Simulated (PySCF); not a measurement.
A mixed set of molecules.

All values: B3LYP/def2-SVPD (PySCF) at GFN2-xTB geometries, gas phase, one conformer each. Core orbitals are frozen in the response; Δα² is half the sum of the squared differences of the principal polarisabilities.

Question: Rank by polarisability anisotropy Δα, highest first.
A. `[SiH3:1][CH2:2][C@@H:3]1[CH2:4][Si@H:5]([Cl:6])[SiH2:7]1` with Si1–C2–C3–C4 -173°, C2–C3–C4–Si5 -144°, C3–C4–Si5–Cl6 135°, C4–Si5–Si7–C3 -11°, C2–C3–Si7–Si5 137°
B. `[SiH3:1]/[CH:2]=[C:3](\[Cl:4])[SiH2:5][CH2:6][SiH3:7]` with C2–C3–Si5–C6 -118°, C3–Si5–C6–Si7 59°
C. `[Cl:1][CH2:2][SiH:3]1[SiH2:4][CH2:5][CH2:6][SiH2:7]1` with Cl1–C2–Si3–Si4 -50°, C2–Si3–Si4–C5 108°, Si3–Si4–C5–C6 38°, Si4–C5–C6–Si7 -56°, C5–C6–Si7–Si3 41°
D. `[SiH3:1][C@@H:2]1[CH2:3][CH2:4][Si@@H:5]1[SiH2:6][Cl:7]` with C4–Si5–Si6–Cl7 174°, Si1–C2–C3–C4 -109°, C2–C3–C4–Si5 -13°, C3–C4–Si5–Si6 129°, Si1–C2–Si5–C4 107°

Answer: A (7.66 Å³), D (5.21 Å³), B (4.97 Å³), C (2.42 Å³).

All values together:

```csv
SMILES,formula,μ (D),HOMO (eV),LUMO (eV),α (Å³),Δα (Å³),electrons,α per electron (Å³)
[SiH3][C@@H]1CC[Si@@H]1[SiH2]Cl,C3H11ClSi3,1.92,-7.56,-1.06,19.21,5.21,88,0.218
ClC[SiH]1[SiH2]CC[SiH2]1,C3H11ClSi3,1.21,-7.33,-1.00,19.55,2.42,88,0.222
[SiH3]/C=C(\Cl)[SiH2]C[SiH3],C3H11ClSi3,1.28,-7.44,-1.30,19.57,4.97,88,0.222
[SiH3]C[C@@H]1C[Si@H](Cl)[SiH2]1,C3H11ClSi3,1.39,-7.44,-0.77,19.53,7.66,88,0.222
```

Conformers: `[SiH3:1][C@@H:2]1[CH2:3][CH2:4][Si@@H:5]1[SiH2:6][Cl:7]` with C4–Si5–Si6–Cl7 174°, Si1–C2–C3–C4 -109°, C2–C3–C4–Si5 -13°, C3–C4–Si5–Si6 129°, Si1–C2–Si5–C4 107°; `[Cl:1][CH2:2][SiH:3]1[SiH2:4][CH2:5][CH2:6][SiH2:7]1` with Cl1–C2–Si3–Si4 -50°, C2–Si3–Si4–C5 108°, Si3–Si4–C5–C6 38°, Si4–C5–C6–Si7 -56°, C5–C6–Si7–Si3 41°; `[SiH3:1]/[CH:2]=[C:3](\[Cl:4])[SiH2:5][CH2:6][SiH3:7]` with C2–C3–Si5–C6 -118°, C3–Si5–C6–Si7 59°; `[SiH3:1][CH2:2][C@@H:3]1[CH2:4][Si@H:5]([Cl:6])[SiH2:7]1` with Si1–C2–C3–C4 -173°, C2–C3–C4–Si5 -144°, C3–C4–Si5–Cl6 135°, C4–Si5–Si7–C3 -11°, C2–C3–Si7–Si5 137°.

Cost: 4 timed runs behind this (TDDFT B3LYP/def2-SVPD; inputs of 18 atoms) took 59 s to 1.7 min of wall time each, on one thread of Arm Neoverse N1 or Arm Neoverse V1. The hosts were shared, so the times are rough.
